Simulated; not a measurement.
All-electron atom: the americium ion Am25+ in [Xe] 4f14 5d2. Method: scalar-relativistic Kohn-Sham, LB94 model potential, spin-polarised, spherical densities, finite nucleus; open shells are filled with parallel spins first (spin-orbit coupling, left out, can overturn this in heavy ions); Fermi nuclear charge, rms radius 5.9048 fm; computed with a radial shooting solver on a logarithmic mesh with Libxc functionals.

X-ray form factor f0, the Fourier transform of the density (f0(0) = 70):

sin(theta)/lambda (1/angstrom),f0 (electrons)
0.05,69.830
0.1,69.326
0.15,68.501
0.2,67.379
0.25,65.991
0.3,64.373
0.4,60.607
0.5,56.413
0.6,52.095
0.8,43.955
1,37.140
1.25,30.487
1.5,25.381
2,18.478

Run time: the run behind this needed 0.34 s of wall time on one thread (processor not recorded).
